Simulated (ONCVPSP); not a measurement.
**Building the ONCV potential for calcium (Ca) (PW91, scalar-relativistic).**

ONCVPSP 4.0.1 was run on this input:

```
# ATOM AND REFERENCE CONFIGURATION
# atsym  z   nc   nv     iexc    psfile
  Ca 20.00    3    3  -109134      upf
#
#   n    l    f
    1    0    2.00
    2    0    2.00
    2    1    6.00
    3    0    2.00
    3    1    6.00
    4    0    1.00
#
# PSEUDOPOTENTIAL AND OPTIMIZATION
# lmax
    2
#
#   l,   rc,      ep,       ncon, nbas, qcut
    0    2.05    0.00    4    8    5.40
    1    1.55    0.00    4    9    8.40
    2    2.25    0.36    4    7    4.00
#
# LOCAL POTENTIAL
# lloc, lpopt,  rc(5),   dvloc0
    4    5    1.05    0.00
#
# VANDERBILT-KLEINMAN-BYLANDER PROJECTORs
# l, nproj, debl
    0    2    2.00
    1    1    1.20
    2    2    2.70
#
# MODEL CORE CHARGE
# icmod, fcfact, rcfact
    3    5.50    1.20
#
# LOG DERIVATIVE ANALYSIS
# epsh1, epsh2, depsh
   -3.00    5.00    0.02
#
# OUTPUT GRID
# rlmax, drl
    6.00    0.01
#
# TEST CONFIGURATIONS
# ncnf
    4
# nvcnf
#   n    l    f
    3
    3    0    2.00
    3    1    6.00
    4    0    2.00
#
    3
    3    0    2.00
    3    1    6.00
    4    0    0.00
#
    3
    3    0    2.00
    3    1    6.00
    4    0    1.50
#
    3
    3    0    1.00
    3    1    6.00
    4    0    2.00
#
```

Command:

```bash
oncvpsp.x < Ca.dat > Ca.out
```

Resulting log (shortened: citation, most of the input echo, consistency checks and plot data are left out):

```
ONCVPSP  (Optimized Norm-Conservinng Vanderbilt PSeudopotential)
scalar-relativistic version 4.0.1

#   n    l    f        energy (Ha)
    1    0    2.00    -1.4544333E+02
    2    0    2.00    -1.5491055E+01
    2    1    6.00    -1.2569895E+01
    3    0    2.00    -1.9860723E+00
    3    1    6.00    -1.2846055E+00
    4    0    1.00    -3.3022718E-01

Reference configufation results
  iterations    26
  all-electron total energy (Ha)   -6.80316648D+02

Begin loop to  construct optimized pseudo wave functions
and semi-local pseudopoentials for all angular momenta

Calculating optimized projector #   1

 for l=   0

    Fraction of norm inside rc  0.963465
    Optimizing pswf for qcut=   5.40 a_B^-1,  ecut=  14.55 Ha
    Residual kinetic energy error=  4.61D-06 Ha

    Energy error per electron        Cutoff
         Ha          eV             Ha
         0.01000     0.27211        3.96
         0.00100     0.02721        5.69
         0.00010     0.00272       10.96
         0.00001     0.00027       13.80

Calculating optimized projector #   2

 for l=   0

    Fraction of norm inside rc  0.078927
    Optimizing pswf for qcut=   5.40 a_B^-1,  ecut=  14.55 Ha
    Residual kinetic energy error=  1.11D-05 Ha

    Energy error per electron        Cutoff
         Ha          eV             Ha
         0.01000     0.27211        3.22
         0.00100     0.02721        5.36
         0.00010     0.00272       11.38
         0.00001     0.00027       14.84

Calculating optimized projector #   1

 for l=   1

    Fraction of norm inside rc  0.749503
    Optimizing pswf for qcut=   8.39 a_B^-1,  ecut=  35.18 Ha
    Residual kinetic energy error=  2.92D-07 Ha

    Energy error per electron        Cutoff
         Ha          eV             Ha
         0.01000     0.27211       10.64
         0.00100     0.02721       13.99
         0.00010     0.00272       16.94
         0.00001     0.00027       26.96

WARNING wellstate: localized bound state found for n= 3 l= 2
WARNING this state with energy -0.30874335
WARNING will be used for the first projector

   Wellstate for l =  2  n =  6
     eigenvalue =   2.3913
     asymptotic potential =   2.8913
     half-point radius =  4.3819

Calculating optimized projector #   1

 for l=   2

    Fraction of norm inside rc  0.682650
    Optimizing pswf for qcut=   4.00 a_B^-1,  ecut=   8.01 Ha
    Residual kinetic energy error=  4.70D-02 Ha

    Energy error per electron        Cutoff
         Ha          eV             Ha
         0.01000     0.27211       17.64
         0.00100     0.02721       32.88
         0.00010     0.00272       39.80
         0.00001     0.00027       61.05

Calculating optimized projector #   2

 for l=   2

    Fraction of norm inside rc  0.166966
    Optimizing pswf for qcut=   4.00 a_B^-1,  ecut=   8.01 Ha
    Residual kinetic energy error=  3.30D-01 Ha

    Energy error per electron        Cutoff
         Ha          eV             Ha
         0.01000     0.27211       32.29
         0.00100     0.02721       44.61
         0.00010     0.00272       50.29
         0.00001     0.00027       66.00

Construct Vanderbilt / Kleinmman-Bylander projectors

B matrix Hermiticity error, ll=   0
   1   2    8.9948E-05

  Orthonormal projector coefficients  7.2699E+00  9.8076E-01

B matrix Hermiticity error, ll=   2
   1   2    5.0616E-05

  Orthonormal projector coefficients -7.0035E+00 -3.8558E+00

Model core correction analysis
  based on d2Exc/dn_idn_j

d2excae - all-electron derivatives

   -4.015520D-02   -3.635187D-02   -3.257594D-03
   -3.635226D-02   -3.437298D-02   -4.354268D-03
   -3.253230D-03   -4.347413D-03   -4.866412D-02

d2excps - pseudofunction derivatives with no core correction

   -4.743569D-02   -3.766280D-02   -4.196864D-03
   -3.766342D-02   -3.655930D-02   -4.441379D-03
   -4.193437D-03   -4.434547D-03   -4.876043D-02

rms 2nd derivative error    2.646044E-03

rmatch, rhocmatch    0.6145   10.2200

Teter function model core charge with specified parameters

d2excps - pseudofunction derivatives with core correction

   -3.882167D-02   -3.562006D-02   -3.276771D-03
   -3.561999D-02   -3.596441D-02   -4.210453D-03
   -3.272395D-03   -4.203602D-03   -4.866357D-02

rms 2nd derivative error    7.763751E-04

Pseudoatom total energy  -36.899220

Diagnostic tests using Vanderbilt-Kleinman-Bylander pseudopotentials
  1 or more projectors used as specified by nproj input data

   l    rcore       rmatch      e in        delta e   norm test  slope test

   0   2.0574038   2.1198710  -1.9860723   0.0000008   1.0000868   1.0000784
   0   2.0574038   2.1198710  -0.3302272   0.0000013   1.0000172   1.0000139

   1   1.5531537   1.6003108  -1.2846055  -0.0000066   0.9999962   1.0000111

   2   2.2505530   2.3188846  -0.3087433  -0.0000014   1.0000314   1.0000260
   2   2.2505530   2.3188846   2.3912567   0.0000141   1.0001207   1.0001207

 Testing for bound ghosts
   n   l    E NL Schr. Eq   E Basis Diag.   E Cutoff

   1   0       -1.986071       -1.986071     62.48
   2   0       -0.330226       -0.303579     62.48

   2   1       -1.284612       -1.284336    125.47

   3   2       -0.308745       -0.307027     50.92

 Testing for highly-localized positive-energy ghosts
       l    <radius>/rc     E Basis Diag.   E Cutoff

Test configuration 0

   n   l     f        eae           eps        diff
   1   0  2.0000 -145.44333028
   2   0  2.0000  -15.49105461
   2   1  6.0000  -12.56989484
   3   0  2.0000   -1.98607228   -1.98607143    8.48D-07
   3   1  6.0000   -1.28460549   -1.28461207   -6.59D-06
   4   0  1.0000   -0.33022718   -0.33022591    1.27D-06

    Total energies and differences
      AE_ref= -6.80316648D+02  AE_tst= -6.80316648D+02  dif=  0.00D+00
      PS_ref= -3.68992203D+01  PS_tst= -3.68992203D+01  dif=  1.35D-13
      PSP excitation error= -1.35D-13

Test configuration 1

   n   l     f        eae           eps        diff
   1   0  2.0000 -145.18397118
   2   0  2.0000  -15.23295734
   2   1  6.0000  -12.31169446
   3   0  2.0000   -1.73174302   -1.73127327    4.70D-04
   3   1  6.0000   -1.03134127   -1.03131854    2.27D-05
   4   0  2.0000   -0.13953983   -0.13952802    1.18D-05

    Total energies and differences
      AE_ref= -6.80316648D+02  AE_tst= -6.80549661D+02  dif= -2.33D-01
      PS_ref= -3.68992203D+01  PS_tst= -3.71322316D+01  dif= -2.33D-01
      PSP excitation error= -1.70D-06

Test configuration 2

   n   l     f        eae           eps        diff
   1   0  2.0000 -145.75658500
   2   0  2.0000  -15.80195848
   2   1  6.0000  -12.88098034
   3   0  2.0000   -2.28927942   -2.29027485   -9.95D-04
   3   1  6.0000   -1.58540519   -1.58557380   -1.69D-04

    Total energies and differences
      AE_ref= -6.80316648D+02  AE_tst= -6.79880800D+02  dif=  4.36D-01
      PS_ref= -3.68992203D+01  PS_tst= -3.64633186D+01  dif=  4.36D-01
      PSP excitation error= -5.34D-05

Test configuration 3

   n   l     f        eae           eps        diff
   1   0  2.0000 -145.30633801
   2   0  2.0000  -15.35483449
   2   1  6.0000  -12.43361163
   3   0  2.0000   -1.85216059   -1.85186863    2.92D-04
   3   1  6.0000   -1.15134659   -1.15132928    1.73D-05
   4   0  1.5000   -0.23209403   -0.23208117    1.29D-05

    Total energies and differences
      AE_ref= -6.80316648D+02  AE_tst= -6.80457048D+02  dif= -1.40D-01
      PS_ref= -3.68992203D+01  PS_tst= -3.70396215D+01  dif= -1.40D-01
      PSP excitation error=  1.22D-06

Test configuration 4

   n   l     f        eae           eps        diff
   1   0  2.0000 -145.86257046
   2   0  2.0000  -15.88672769
   2   1  6.0000  -12.96760295
   3   0  1.0000   -2.26900491   -2.28633105   -1.73D-02
   3   1  6.0000   -1.55046243   -1.55450848   -4.05D-03
   4   0  2.0000   -0.40293300   -0.40380159   -8.69D-04

    Total energies and differences
      AE_ref= -6.80316648D+02  AE_tst= -6.78555518D+02  dif=  1.76D+00
      PS_ref= -3.68992203D+01  PS_tst= -3.51301005D+01  dif=  1.77D+00
      PSP excitation error= -7.99D-03
```

The run took about 2.5 s on one core of a shared server CPU.
